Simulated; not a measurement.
Q: Coulomb parameter of the 4f shell of the samarium ion Sm+ in the model configuration [Xe] 4f6 6s1, as a second difference U = [E(n + 0.5) + E(n - 0.5) - 2 E(n)] / (0.5)^2 with all orbitals relaxed. "Bare": the charge of the atom changes with n. "Screened": the 6s shell takes up the change at fixed total charge, which measures U(4f,4f) + U(6s,6s) - 2 U(4f,6s). Calculated with a radial shooting solver on a logarithmic mesh with Libxc functionals: scalar-relativistic Kohn-Sham, PBEsol, spin-unpolarised, spherical densities, finite nucleus; Fermi nuclear charge, rms radius 5.0819 fm. Estimate both.

A: U(bare) = 13.490 eV, U(screened by 6s) = 5.296 eV, against the Slater integral F0(4f,4f) = 25.751 eV with frozen orbitals.

Timing: 5 timed runs behind this took 0.17 to 0.21 s of wall time each (median 0.19 s), on one thread of Arm Neoverse N1. The hosts were shared with other jobs, which can slow a run.
